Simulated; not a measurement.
Reactions of `CC[SiH](Cl)Cl`.

Isolated molecules relaxed with PBE0-D4/def2-TZVP; ΔE leaves out vibrations. CBS: MP2 limit from def2 TZ/QZ plus the TZ coupled-cluster correction, frozen cores. This one scheme is used for every species. DFT in def2-TZVPP. def2 core potentials past Kr. For Ge, Te outer-core shells are correlated without core-valence functions, which leaves a few kJ/mol of doubt a bond. Scalar relativity is left out up to krypton. One conformer a species, not always the lowest.

```
                                                                  reaction  ωB97M-V (kcal/mol)  PBE0-D4 (kcal/mol)  MP2/CBS(def2) (kcal/mol)  HF/CBS(def2) (kcal/mol)
           `CC[SiH](Cl)Cl` + `S[SiH2]Cl` → `Cl[SiH2]S[SiH](Cl)Cl` + ethane               -13.3               -14.6                     -15.5                    -11.6
                                      `CC[SiH](Cl)Cl` → `CC([SiH3])(Cl)Cl`                79.8                79.4                      80.5                     84.7
                 `CC[SiH](Cl)Cl` + `NC[TeH]` → `CNC[TeH]` + `C[SiH](Cl)Cl`                 3.8                 3.8                       4.0                      2.8
`CC[SiH](Cl)Cl` + `[NH2][GeH2][Cl]` → `[Cl][GeH2][NH][SiH](Cl)Cl` + ethane               -15.7               -14.9                     -16.7                    -18.0
                        `CC[SiH](Cl)Cl` + SiH₄ → `CC[SiH]([SiH3])Cl` + HCl                26.9                23.1                      27.6                     29.5
         `CC[SiH](Cl)Cl` + `FCOC(F)(F)F` → `FC(F)(F)O[SiH](Cl)Cl` + `CCCF`               -27.0               -25.5                     -28.8                    -29.8
                                      `CC[SiH](Cl)Cl` → `CCCl` + `[SiH]Cl`                84.1                86.9                      91.4                     80.6
                                     `CC[SiH](Cl)Cl` → `Cl[Si]Cl` + ethane                34.4                37.5                      40.7                     33.7
```

(1) Give the CCSD(T)/CBS values in the same order. (Estimate.)

Largest T1 diagnostic: 0.013, for `[SiH]Cl`.

Answers

(1) Computed: -13.9, 78.8, 3.8, -16.3, 25.3, -28.0, 85.2, 36.7 kcal/mol.

Wall times of runs on species here (2 to 14 atoms): PBE0-D4/def2-TZVPP single point (19 runs), 0.2 to 13 s each on 2 to 4 threads, plus one NVIDIA H100 GPU for 4 of the runs; wB97M-V/def2-TZVPP single point (19 runs), 0.8 to 38 s each on 2 to 4 threads, plus one NVIDIA H100 GPU for 4 of the runs; CCSD(T)/def2-TZVPP single point (19 runs), 0.25 s to 5 min each on 2 to 4 threads, plus one NVIDIA H100 GPU for 5 of the runs; PBE0-D4/def2-TZVP vibrational analysis (14 runs), 1.5 s to 3.5 min each on 2 to 4 threads. They ran on various AMD EPYC, Arm Neoverse and Intel Xeon processors (where recorded). Some hosts and some GPUs were shared, so the times are rough. The program was a development build.
